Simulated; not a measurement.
Intended: CH$_{3}$F, charge +1, doublet, at a GFN2-xTB geometry (a state made from the parent by changing its charge; the spin is typed, not shown lowest), R2SCAN/def2-SVP.

Here is a job for the program.
Input:
```yaml
crystal:
  periodic: [false, false, false]
  atoms:
    - {symbol: C, position_ang: [-0.57309101, 0.08399228, 0.11214081]}
    - {symbol: F, position_ang: [0.70399105, -0.11149350, -0.09491786]}
    - {symbol: H, position_ang: [-0.84497230, -0.07079984, 1.16789950]}
    - {symbol: H, position_ang: [-0.87922493, 1.08154650, -0.33862623]}
    - {symbol: H, position_ang: [-1.17317612, -0.51125881, -0.64785744]}
basis:
  gaussian:
    orbitals: def2-SVP
hamiltonian:
  xc: r2scan
total_charge: 2
magnetization: {spin_polarized: true, initial_magnetization: 1}
```

What the program printed (banner, timings and long lists left out):

```
Error: a molecule whose nuclei and cores have a total charge of 18 cannot have a net charge of 2 together with 1 unpaired electrons
```

**Question.** Diagnose this run.

**Answer.** The charge was typed as 2. The program stops before any SCF cycle: `Error: a molecule whose nuclei and cores have a total charge of 18 cannot have a net charge of 2 together with 1 unpaired electrons`. Mend: total_charge 1.
```diff
   xc: r2scan
-total_charge: 2
+total_charge: 1
 magnetization: {spin_polarized: true, initial_magnetization: 1}
```
The mended run converges to -139.10765 Eh.
